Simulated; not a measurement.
Species: the aluminium ion Al10+. Configuration: [He] 2s1. Calculated with a radial shooting solver on a logarithmic mesh with Libxc functionals: Dirac Kohn-Sham, OLYP, spin-unpolarised, spherical densities, point nucleus.

Normalised radial functions P(r) = r R(r) (large component), r in bohr:

r          1s1/2   2p1/2   2p3/2
0.006908  0.5826  0.0048  0.0044
0.009213  0.7532  0.0083  0.0078
0.01229   0.9640  0.0142  0.0135
0.01652   1.2252  0.0247  0.0238
0.02204   1.5196  0.0420  0.0408
0.02939   1.8405  0.0709  0.0692
0.03951   2.1689  0.1194  0.1172
0.0527    2.4387  0.1946  0.1918
0.07029   2.5938  0.3091  0.3055
0.0945    2.5589  0.4799  0.4755
0.126     2.2865  0.7030  0.6982
0.1681    1.7940  0.9704  0.9656
0.226     1.1688  1.2469  1.2429
0.3015    0.6111  1.4352  1.4329
0.4021    0.2369  1.4483  1.4482
0.5406    0.0588  1.2039  1.2059
0.721     0.0087  0.7809  0.7836
0.9616    0.0006  0.3693  0.3714
1.293     0.0000  0.1102  0.1111
1.724     0.0000  0.0185  0.0187

1s1/2: eigenvalue -1943.6 eV, 0 radial nodes, <r> = 0.119 bohr, 90 % of the charge inside 0.212 bohr. 2p1/2 (empty): eigenvalue -396.79 eV, 0 radial nodes, <r> = 0.445 bohr, 90 % of the charge inside 0.716 bohr. 2p3/2 (empty): eigenvalue -395.96 eV, 0 radial nodes, <r> = 0.446 bohr, 90 % of the charge inside 0.717 bohr.

Run time: the calculation behind this took 0.03 s on one thread (processor not recorded).
